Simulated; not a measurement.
Geometry optimisation of C$_{2}$H$_{8}$Se$_{2}$Si, SMILES `C[Se][SiH2][Se]C`.

```yaml
crystal:
  periodic: [false, false, false]
  atoms:
    - {symbol: C, position_ang: [0.099190, -0.990960, -2.568920]}
    - {symbol: Se, position_ang: [1.795930, -0.288720, -1.883010]}
    - {symbol: Si, position_ang: [1.144840, 0.280910, 0.215730]}
    - {symbol: Se, position_ang: [-1.114020, 0.085680, 0.462830]}
    - {symbol: C, position_ang: [-1.149230, 0.712560, 2.305130]}
    - {symbol: H, position_ang: [-0.176960, -1.876750, -2.001750]}
    - {symbol: H, position_ang: [0.252900, -1.245750, -3.613940]}
    - {symbol: H, position_ang: [-0.668400, -0.226170, -2.476450]}
    - {symbol: H, position_ang: [1.788840, -0.595170, 1.197250]}
    - {symbol: H, position_ang: [1.523460, 1.672430, 0.460040]}
    - {symbol: H, position_ang: [-0.565300, 0.039310, 2.926050]}
    - {symbol: H, position_ang: [-2.186330, 0.712830, 2.628040]}
    - {symbol: H, position_ang: [-0.744910, 1.719800, 2.349000]}
basis:
  gaussian: {orbitals: def2-TZVP}
hamiltonian: {xc: pbe0, dispersion: d4}
relax: {f_tol: 0.005, max_steps: 150}
```

```sh
$ dft run in.yaml --threads 2 --pin off --events-out ev --progress --plain --max-ram 22528MiB --backend cuda --devices 0, --max-vram 18GiB
```

Output, abridged:

```
Functional definition: PBE0
mean field -140762.33136120 eV, -5172.9202653892 hartree, gradient 4.4e-5 eV, S^2 0.000000; 0 other end points of the search recorded, 0 dependent functions left out
relax step   1: F+E_penalty+E_count = -140762.65289371 eV  Δ(F+E_penalty+E_count) = +0.000e0 eV  max|allowed force component| = 4.509e-1 eV/Å  Δτ_max = 0.0000 Å  (30 SCF iters, accepted)
mean field -140762.35248471 eV, -5172.9210416637 hartree, gradient 8.5e-6 eV, S^2 0.000000; 0 other end points of the search recorded, 0 dependent functions left out
relax step   2: F+E_penalty+E_count = -140762.67503425 eV  Δ(F+E_penalty+E_count) = -2.214e-2 eV  max|allowed force component| = 2.194e-1 eV/Å  Δτ_max = 0.0860 Å  (32 SCF iters, accepted)
mean field -140762.36063466 eV, -5172.9213411689 hartree, gradient 6.8e-6 eV, S^2 0.000000; 0 other end points of the search recorded, 0 dependent functions left out
relax step   3: F+E_penalty+E_count = -140762.68240438 eV  Δ(F+E_penalty+E_count) = -7.370e-3 eV  max|allowed force component| = 3.736e-2 eV/Å  Δτ_max = 0.0271 Å  (33 SCF iters, accepted)
mean field -140762.36133181 eV, -5172.9213667885 hartree, gradient 6.8e-6 eV, S^2 0.000000; 0 other end points of the search recorded, 0 dependent functions left out
relax step   4: F+E_penalty+E_count = -140762.68307660 eV  Δ(F+E_penalty+E_count) = -6.722e-4 eV  max|allowed force component| = 2.512e-2 eV/Å  Δτ_max = 0.0112 Å  (34 SCF iters, accepted)
mean field -140762.37346853 eV, -5172.9218128048 hartree, gradient 3.8e-5 eV, S^2 0.000000; 0 other end points of the search recorded, 0 dependent functions left out
relax step   5: F+E_penalty+E_count = -140762.69340904 eV  Δ(F+E_penalty+E_count) = -1.033e-2 eV  max|allowed force component| = 1.749e-1 eV/Å  Δτ_max = 0.2000 Å  (31 SCF iters, accepted)
mean field -140762.37315044 eV, -5172.9218011153 hartree, gradient 1.2e-5 eV, S^2 0.000000; 0 other end points of the search recorded, 0 dependent functions left out
relax step   6: F+E_penalty+E_count = -140762.69207036 eV  Δ(F+E_penalty+E_count) = +1.339e-3 eV  max|allowed force component| = 4.028e-1 eV/Å  Δτ_max = 0.1721 Å  (31 SCF iters, rejected (line search))
mean field -140762.38722790 eV, -5172.9223184522 hartree, gradient 1.7e-5 eV, S^2 0.000000; 0 other end points of the search recorded, 0 dependent functions left out
relax step   7: F+E_penalty+E_count = -140762.70687634 eV  Δ(F+E_penalty+E_count) = -1.347e-2 eV  max|allowed force component| = 1.342e-1 eV/Å  Δτ_max = 0.0861 Å  (32 SCF iters, accepted)
mean field -140762.40371861 eV, -5172.9229244747 hartree, gradient 1.8e-5 eV, S^2 0.000000; 0 other end points of the search recorded, 0 dependent functions left out
relax step   8: F+E_penalty+E_count = -140762.72328914 eV  Δ(F+E_penalty+E_count) = -1.641e-2 eV  max|allowed force component| = 1.017e-1 eV/Å  Δτ_max = 0.0989 Å  (32 SCF iters, accepted)
mean field -140762.42035919 eV, -5172.9235360049 hartree, gradient 8.4e-6 eV, S^2 0.000000; 0 other end points of the search recorded, 0 dependent functions left out
relax step   9: F+E_penalty+E_count = -140762.73888466 eV  Δ(F+E_penalty+E_count) = -1.560e-2 eV  max|allowed force component| = 1.284e-1 eV/Å  Δτ_max = 0.1475 Å  (30 SCF iters, accepted)
mean field -140762.41423119 eV, -5172.9233108050 hartree, gradient 1.2e-5 eV, S^2 0.000000; 0 other end points of the search recorded, 0 dependent functions left out
relax step  10: F+E_penalty+E_count = -140762.73138082 eV  Δ(F+E_penalty+E_count) = +7.504e-3 eV  max|allowed force component| = 3.746e-1 eV/Å  Δτ_max = 0.1981 Å  (31 SCF iters, rejected (line search))
mean field -140762.43492061 eV, -5172.9240711270 hartree, gradient 1.6e-5 eV, S^2 0.000000; 0 other end points of the search recorded, 0 dependent functions left out
relax step  11: F+E_penalty+E_count = -140762.75282927 eV  Δ(F+E_penalty+E_count) = -1.394e-2 eV  max|allowed force component| = 9.856e-2 eV/Å  Δτ_max = 0.0990 Å  (32 SCF iters, accepted)
mean field -140762.44726425 eV, -5172.9245247474 hartree, gradient 1.6e-5 eV, S^2 0.000000; 0 other end points of the search recorded, 0 dependent functions left out
relax step  12: F+E_penalty+E_count = -140762.76481375 eV  Δ(F+E_penalty+E_count) = -1.198e-2 eV  max|allowed force component| = 1.078e-1 eV/Å  Δτ_max = 0.0977 Å  (32 SCF iters, accepted)
mean field -140762.45868039 eV, -5172.9249442831 hartree, gradient 2.5e-5 eV, S^2 0.000000; 0 other end points of the search recorded, 0 dependent functions left out
relax step  13: F+E_penalty+E_count = -140762.77429045 eV  Δ(F+E_penalty+E_count) = -9.477e-3 eV  max|allowed force component| = 1.736e-1 eV/Å  Δτ_max = 0.1490 Å  (30 SCF iters, accepted)
mean field -140762.47334401 eV, -5172.9254831609 hartree, gradient 1.1e-5 eV, S^2 0.000000; 0 other end points of the search recorded, 0 dependent functions left out
relax step  14: F+E_penalty+E_count = -140762.78852420 eV  Δ(F+E_penalty+E_count) = -1.423e-2 eV  max|allowed force component| = 4.968e-2 eV/Å  Δτ_max = 0.1903 Å  (30 SCF iters, accepted)
mean field -140762.47377348 eV, -5172.9254989437 hartree, gradient 6.6e-6 eV, S^2 0.000000; 0 other end points of the search recorded, 0 dependent functions left out
relax step  15: F+E_penalty+E_count = -140762.78904485 eV  Δ(F+E_penalty+E_count) = -5.207e-4 eV  max|allowed force component| = 4.505e-2 eV/Å  Δτ_max = 0.0090 Å  (33 SCF iters, accepted)
mean field -140762.47492388 eV, -5172.9255412203 hartree, gradient 2.7e-5 eV, S^2 0.000000; 0 other end points of the search recorded, 0 dependent functions left out
relax step  16: F+E_penalty+E_count = -140762.79074593 eV  Δ(F+E_penalty+E_count) = -1.701e-3 eV  max|allowed force component| = 1.905e-1 eV/Å  Δτ_max = 0.1692 Å  (29 SCF iters, accepted)
mean field -140762.47847878 eV, -5172.9256718604 hartree, gradient 7.6e-6 eV, S^2 0.000000; 0 other end points of the search recorded, 0 dependent functions left out
relax step  17: F+E_penalty+E_count = -140762.79472569 eV  Δ(F+E_penalty+E_count) = -3.980e-3 eV  max|allowed force component| = 5.708e-2 eV/Å  Δτ_max = 0.0617 Å  (32 SCF iters, accepted)
mean field -140762.47920367 eV, -5172.9256984995 hartree, gradient 7.1e-6 eV, S^2 0.000000; 0 other end points of the search recorded, 0 dependent functions left out
relax step  18: F+E_penalty+E_count = -140762.79537652 eV  Δ(F+E_penalty+E_count) = -6.508e-4 eV  max|allowed force component| = 1.492e-1 eV/Å  Δτ_max = 0.0881 Å  (31 SCF iters, accepted)
mean field -140762.48200125 eV, -5172.9258013087 hartree, gradient 7.4e-6 eV, S^2 0.000000; 0 other end points of the search recorded, 0 dependent functions left out
relax step  19: F+E_penalty+E_count = -140762.79799837 eV  Δ(F+E_penalty+E_count) = -2.622e-3 eV  max|allowed force component| = 9.534e-3 eV/Å  Δτ_max = 0.0475 Å  (32 SCF iters, accepted)
mean field -140762.48223953 eV, -5172.9258100654 hartree, gradient 6.6e-6 eV, S^2 0.000000; 0 other end points of the search recorded, 0 dependent functions left out
relax step  20: F+E_penalty+E_count = -140762.79844566 eV  Δ(F+E_penalty+E_count) = -4.473e-4 eV  max|allowed force component| = 1.237e-2 eV/Å  Δτ_max = 0.0381 Å  (32 SCF iters, accepted)
mean field -140762.48186219 eV, -5172.9257961985 hartree, gradient 7.2e-6 eV, S^2 0.000000; 0 other end points of the search recorded, 0 dependent functions left out
relax step  21: F+E_penalty+E_count = -140762.79830995 eV  Δ(F+E_penalty+E_count) = +1.357e-4 eV  max|allowed force component| = 1.177e-1 eV/Å  Δτ_max = 0.0915 Å  (32 SCF iters, rejected (line search))
mean field -140762.48143821 eV, -5172.9257806174 hartree, gradient 6.6e-6 eV, S^2 0.000000; 0 other end points of the search recorded, 0 dependent functions left out
relax step  22: F+E_penalty+E_count = -140762.79773232 eV  Δ(F+E_penalty+E_count) = +7.133e-4 eV  max|allowed force component| = 6.383e-2 eV/Å  Δτ_max = 0.0166 Å  (33 SCF iters, rejected (line search))
mean field -140762.48230429 eV, -5172.9258124453 hartree, gradient 6.6e-6 eV, S^2 0.000000; 0 other end points of the search recorded, 0 dependent functions left out
relax step  23: F+E_penalty+E_count = -140762.79855042 eV  Δ(F+E_penalty+E_count) = -1.048e-4 eV  max|allowed force component| = 8.912e-3 eV/Å  Δτ_max = 0.0083 Å  (34 SCF iters, accepted)
mean field -140762.48208287 eV, -5172.9258043081 hartree, gradient 9.7e-6 eV, S^2 0.000000; 0 other end points of the search recorded, 0 dependent functions left out
relax step  24: F+E_penalty+E_count = -140762.79879639 eV  Δ(F+E_penalty+E_count) = -2.460e-4 eV  max|allowed force component| = 8.943e-2 eV/Å  Δτ_max = 0.0977 Å  (32 SCF iters, accepted)
mean field -140762.48238764 eV, -5172.9258155084 hartree, gradient 6.6e-6 eV, S^2 0.000000; 0 other end points of the search recorded, 0 dependent functions left out
relax step  25: F+E_penalty+E_count = -140762.79892280 eV  Δ(F+E_penalty+E_count) = -1.264e-4 eV  max|allowed force component| = 2.579e-2 eV/Å  Δτ_max = 0.0153 Å  (34 SCF iters, accepted)
mean field -140762.48256028 eV, -5172.9258218529 hartree, gradient 6.6e-6 eV, S^2 0.000000; 0 other end points of the search recorded, 0 dependent functions left out
relax step  26: F+E_penalty+E_count = -140762.79916733 eV  Δ(F+E_penalty+E_count) = -2.445e-4 eV  max|allowed force component| = 4.484e-3 eV/Å  Δτ_max = 0.0104 Å  (34 SCF iters, accepted)
mean field -140762.48246821 eV, -5172.9258184693 hartree, gradient 6.6e-6 eV, S^2 0.000000; 0 other end points of the search recorded, 0 dependent functions left out
relax step  27: F+E_penalty+E_count = -140762.79919710 eV  Δ(F+E_penalty+E_count) = -2.977e-5 eV  max|allowed force component| = 5.692e-3 eV/Å  Δτ_max = 0.0130 Å  (34 SCF iters, accepted)
mean field -140762.48244721 eV, -5172.9258176976 hartree, gradient 6.6e-6 eV, S^2 0.000000; 0 other end points of the search recorded, 0 dependent functions left out
relax step  28: F+E_penalty+E_count = -140762.79921196 eV  Δ(F+E_penalty+E_count) = -1.486e-5 eV  max|allowed force component| = 3.794e-3 eV/Å  Δτ_max = 0.0084 Å  (34 SCF iters, accepted)
mean field -140762.48240455 eV, -5172.9258161297 hartree, gradient 6.6e-6 eV, S^2 0.000000; 0 other end points of the search recorded, 0 dependent functions left out
relax step  29: F+E_penalty+E_count = -140762.79921968 eV  Δ(F+E_penalty+E_count) = -7.722e-6 eV  max|allowed force component| = 3.649e-3 eV/Å  Δτ_max = 0.0085 Å  (34 SCF iters, accepted)
mean field -140762.48240455 eV, -5172.9258161296 hartree, gradient 6.6e-6 eV, S^2 0.000000; 1 other end points of the search recorded, 0 dependent functions left out
Total energy: -140762.79925413 eV, -5172.9374601369 hartree
Atom 0 at     0.162894    -1.180353    -2.357541 Å, force    -0.001534     0.003084     0.001238 eV/Å
Atom 1 at     1.490048     0.240373    -2.128175 Å, force     0.001524    -0.003457    -0.002776 eV/Å
Atom 2 at     1.136262     0.610010     0.072133 Å, force    -0.002168     0.001145     0.003649 eV/Å
Atom 3 at    -1.003303     1.308258     0.390357 Å, force    -0.003024     0.001870     0.000697 eV/Å
Atom 4 at    -1.214000     0.665870     2.228857 Å, force     0.001204     0.000141     0.000173 eV/Å
Atom 5 at     0.495491    -2.085860    -1.854781 Å, force     0.000328    -0.001227     0.001422 eV/Å
Atom 6 at     0.084999    -1.358906    -3.428345 Å, force     0.001570     0.001155    -0.000967 eV/Å
Atom 7 at    -0.797467    -0.852366    -1.964998 Å, force     0.000135    -0.000588    -0.000175 eV/Å
Atom 8 at     1.307133    -0.618366     0.897792 Å, force     0.002676    -0.000953    -0.001523 eV/Å
Atom 9 at     2.155718     1.615100     0.467578 Å, force     0.000533    -0.000818    -0.000922 eV/Å
Atom 10 at    -0.908040    -0.376235     2.297794 Å, force     0.000479     0.001289    -0.000266 eV/Å
Atom 11 at    -2.273484     0.752191     2.463695 Å, force    -0.001352    -0.000532     0.001145 eV/Å
Atom 12 at    -0.636242     1.280284     2.915634 Å, force    -0.000371    -0.001109    -0.001695 eV/Å
Dipole moment:    -0.166148    -0.313107     0.268570 e Å
```

Run time 78 s (2 threads of an AMD EPYC 7R13 on a shared host and a share of an NVIDIA H100 80 GB); peak host memory 1 GiB.
